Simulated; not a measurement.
The nuclear charge of the lawrencium ion Lr+ is varied continuously with 102 electrons held in [Rn] 5f14 7s2. Method: scalar-relativistic Kohn-Sham, PBE, spin-polarised, spherical densities, point nucleus; computed with a radial shooting solver on a logarithmic mesh with Libxc functionals. By the Hellmann-Feynman theorem dE/dZ = E(electron-nucleus)/Z, the electronic potential at the nucleus. The scalar-relativistic energy here is not variational (the density holds large components alone), so the two differ by a part that grows with Z.

| Z | E (hartree) | E(electron-nucleus)/Z (hartree) | HOMO | e(HOMO) (eV) | <r> HOMO (bohr) |
|---|---|---|---|---|---|
| 102.5 | -37068.5014 | -939.871 | 7s | -7.578 | 3.422 |
| 102.75 | -37308.2139 | -944.244 | 7s | -9.475 | 3.289 |
| 103 | -37549.0725 | -948.637 | 7s | -11.472 | 3.174 |
| 103.25 | -37791.0826 | -953.049 | 7s | -13.564 | 3.072 |
| 103.5 | -38034.2503 | -957.483 | 7s | -15.745 | 2.981 |
| 103.75 | -38278.5814 | -961.938 | 7s | -18.010 | 2.898 |
| 104 | -38524.0821 | -966.415 | 7s | -20.356 | 2.823 |

The central difference of E at Z = 103 is -965.737 hartree, to compare with the third column; the second derivative is -18.4 hartree.

Time and hardware: 7 timed runs behind this took 0.31 to 0.34 s of wall time each (median 0.33 s), on one thread (processor not recorded).
